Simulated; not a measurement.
Reactions of `O[Si]([SiH3])(Cl)Cl`.

Isolated molecules relaxed with PBE0-D4/def2-TZVP; ΔE leaves out vibrations. CBS: MP2 limit from def2 TZ/QZ plus the TZ coupled-cluster correction, frozen cores. This one scheme is used for every species. Double bonds are as drawn, so ΔE can hold a change between cis and trans. Functionals use def2-TZVPP. B3LYP here is the variant with VWN-RPA as its local correlation; programs differ in this. For Br, Mg outer-core shells are correlated without core-valence functions, which leaves a few kJ/mol of doubt a bond. Scalar relativity is left out up to krypton. Each species was taken in one conformer, which may not be the lowest. Close contacts that the SMILES don't draw, and that count in the energies: Cl···B 2.33 Å in `B[Si](O)([SiH3])Cl`.

| reaction | B3LYP-D4 (kJ/mol) | CCSD(T)/CBS(def2) (kJ/mol) |
| --- | --- | --- |
| `O[Si]([SiH3])(Cl)Cl` → `Cl[SiH2]O[SiH2]Cl` | -105 | -109 |
| `O[Si]([SiH3])(Cl)Cl` + CH₄ → `C[Si]([SiH3])(Cl)Cl` + H₂O | 107 | 100 |
| `O[Si]([SiH3])(Cl)Cl` + `COB(O)Br` → `O[Si]([SiH3])(Cl)Br` + `COB(O)Cl` | -5 | -4 |
| `O[Si]([SiH3])(Cl)Cl` + `C[O][Mg][OH]` → `C[O][Mg][O][SiH3]` + `O[SiH](Cl)Cl` | -118 | -127 |
| `O[Si]([SiH3])(Cl)Cl` + NH₃ → `N[Si](O)(Cl)Cl` + SiH₄ | -67 | -69 |
| `O[Si]([SiH3])(Cl)Cl` → `O[Si]Cl` + `[SiH3]Cl` | 138 | 145 |
| `O[Si]([SiH3])(Cl)Cl` + `F/C=C\S` → `O[Si](F)(Cl)Cl` + `[SiH3]/C=C\S` | -208 | -224 |
| `O[Si]([SiH3])(Cl)Cl` + `C/N=C(/F)Cl` → `F[Si]([SiH3])(Cl)Cl` + `C/N=C(/O)Cl` | -62 | -66 |
| `O[Si]([SiH3])(Cl)Cl` + `OB(S)S` → `[SiH3]OB(S)S` + `O[SiH](Cl)Cl` | -88 | -91 |
| `O[Si]([SiH3])(Cl)Cl` + BH₃ → `B[Si](O)([SiH3])Cl` + HCl | 134 | 136 |

Largest T1 diagnostic: 0.014, for `O[Si]Cl`.

Wall times of runs on species here (2 to 11 atoms): PBE0-D4/def2-TZVPP single point (27 runs), 0.2 to 13 s each; PBE0-D4/def2-TZVP vibrational analysis (20 runs), 0.8 s to 4.7 min each. They ran on 2 to 4 threads of various AMD EPYC, Arm Neoverse and Intel Xeon processors (where recorded). Some hosts were shared, and the program was a development build.
